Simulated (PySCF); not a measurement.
AsH6In, neutral, multiplicity 1. Atoms are numbered in the order given.

```xyz
8

In     0.0000     0.0000     1.2119
H      1.5034    -0.8680     1.3391
H      0.0000     1.7359     1.3391
H     -1.5034    -0.8680     1.3391
As     0.0000     0.0000    -1.6952
H      1.1276     0.6510    -2.4871
H     -1.1276     0.6510    -2.4871
H      0.0000    -1.3020    -2.4871
```

Coordinates come from a PBE-D3(BJ)/def2-TZVP optimisation. The def2 effective core potentials stand for the cores of In; spin–orbit coupling is left out.

These are PySCF with r2SCAN/def2-TZVPD values and carry that method's errors.

Symmetry labels are those of the subgroup Cs that the program uses (full group C3v).

Computed valence orbital energies around the gap with their symmetry:
```tsv
orbital	symmetry	energy (eV)
HOMO−7	A"	-18.52
HOMO−6	A'	-17.44
HOMO−5	A'	-10.77
HOMO−4	A"	-10.39
HOMO−3	A'	-10.39
HOMO−2	A'	-7.85
HOMO−1	A'	-6.79
HOMO	A"	-6.79
LUMO	A'	-1.12
LUMO+1	A"	-0.84
LUMO+2	A'	-0.84
LUMO+3	A'	0.04
```
